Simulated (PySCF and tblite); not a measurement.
Electronic barriers of bond rotations, on GFN2-xTB stationary points: by GFN2-xTB itself (tblite) and by BP86/pcSseg-1 + D3(BJ) single points (PySCF). Paths on which the two differ by 5 kcal/mol or more were left out, since the structures then suit only one of them.

| molecule | motion | GFN2-xTB (kcal/mol) | DFT (kcal/mol) |
| --- | --- | --- | --- |
| [OH:1][c:2]1[cH:3][c:4]([CH:5]2[CH2:6][CH2:7]2)[n:8][s:9]1 | rotation about the C4–C5 bond (torsion C3–C4–C5–C6 from 35° to 214°, rising) | 2.8 | 2.0 |
| [H]/[N:5]=[CH:4]/[C:2](=[CH2:1])[CH3:3] | rotation about the C2–C4 bond (torsion C1–C2–C4–N5 from 180° to 360°, rising) | 5.0 | 8.9 |
| [N:1]#[C:2]/[CH:3]=[CH:4]\[c:5]1[cH:6][cH:7][n:8][s:9]1 | rotation about the C5–C4 bond (torsion C6–C5–C4–C3 from 0° to 179°, rising) | 5.4 | 5.4 |
| [O:1]=[CH:2]/[CH:3]=[C:4](/[OH:5])[C:6]([F:7])([F:8])[F:9] | rotation about the C2–C3 bond (torsion O1–C2–C3–C4 from 180° to 360°, rising) | 5.5 | ? |
| [CH3:1][S:2][S:3][C@@H:4]([F:5])[CH2:6][C:7]#[N:8] | rotation about the S2–S3 bond (torsion C1–S2–S3–C4 from 88° to 259°, rising) | 6.0 | 9.2 |
| [N:1]#[C:2][C:3](=[O:4])/[C:5]([Br:6])=[C:7](/[OH:8])[C:9]#[N:10] | rotation about the C3–C5 bond (torsion C2–C3–C5–Br6 from 0° to 179°, rising) | 7.0 | 8.3 |

Question: Fit a straight line to the complete rows and predict the DFT barrier of O=C/C=C(/O)C(F)(F)F.

Answer: DFT = -1.57 + 1.591·GFN2 (5 points, rms 1.6 kcal/mol, correlation 0.810). At 5.5 this gives 7.2 kcal/mol; the calculation itself gave 9.2 kcal/mol, so the fit is off by 2.0. One far point carries much of this line.

For scale, the study of O=C/C=C(/O)C(F)(F)F took 96 s on 1 thread of Arm Neoverse V1 (shared host) (rough), peak memory 0.59 GiB, launched as `OMP_NUM_THREADS=1 python ens_run.py task.json out`.
